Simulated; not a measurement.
Born–Oppenheimer molecular dynamics of ClFGeH2 (5 atoms, charge 0, multiplicity 1). It starts at the highest image of a converged band, a first-order saddle point between two minima.

All numbers below come from RKS PBE0/def2-SVP.

```yaml
ensemble: NVE (velocity Verlet)
time_step: 0.5 fs
steps_asked: 200
starting_velocities_drawn_for: 100 K
seed: 11832
```

First frame:

```xyz
5
Properties=species:S:1:pos:R:3
Ge -0.259 0.041 0.342
H 0.973 -0.066 1.401
F 1.743 -0.009 0.363
H -0.573 1.198 -0.642
Cl -0.883 -1.711 -0.757
```

(1) What does the run give?

(2) What happens to the structure?

(3) How do temperature and energy run in time?

Results:

(1) The run went to its last step.

```
steps done                                               : 200
time covered                                             : 100 fs
mean temperature over the second half                    : 3313 K
spread of the potential energy over the second half      : 108.9 meV per atom
mean potential energy of the second half above the start : -249.3 meV per atom
```

The conserved energy stayed within 0.33 meV per atom of its start (net change -0.15 meV per atom), so the integration is sound. The kinetic energy rose, since the run started high on the potential surface and went downhill. A run of 0.1 ps of so small a system gives no equilibrium averages. The orbitals stay closed-shell, which can raise the energy where a bond breaks towards radicals; this wasn't checked here.

(2) Between its relaxed ends the band would form H2–F3 and break Ge1–H2, Ge1–F3. These pairs go: H2–F3 1.29 → 2.81 Å, Ge1–H2 1.63 → 1.52 Å, Ge1–F3 2.00 → 1.57 Å. In the last frame they stand as before the step (other bonds may differ from the relaxed reactants and products). It ends as one piece, ClFGeH2. Pairs count as bonded within 1.25 times the sum of covalent radii (0.12 Å more for H–H). Another seed would give other details.

(3) 
```csv
time (fs),T (K),potential energy less start (eV),conserved less start (meV/atom)
0.0,100,0.000,0.00
8.0,74,0.010,0.00
16.0,88,0.005,0.01
24.0,1292,-0.462,0.13
32.0,5186,-1.974,-0.30
40.0,4008,-1.517,-0.23
48.0,886,-0.304,0.12
56.0,4022,-1.521,-0.14
64.0,4965,-1.887,-0.20
72.0,1594,-0.579,0.04
80.0,1631,-0.594,-0.01
88.0,3206,-1.205,0.01
96.0,5127,-1.951,-0.30
```

Time of the run: 6 min on 1 thread of Intel(R) Xeon(R) Platinum 8488C (Sapphire Rapids) (shared host), peak memory 0.16 GiB.
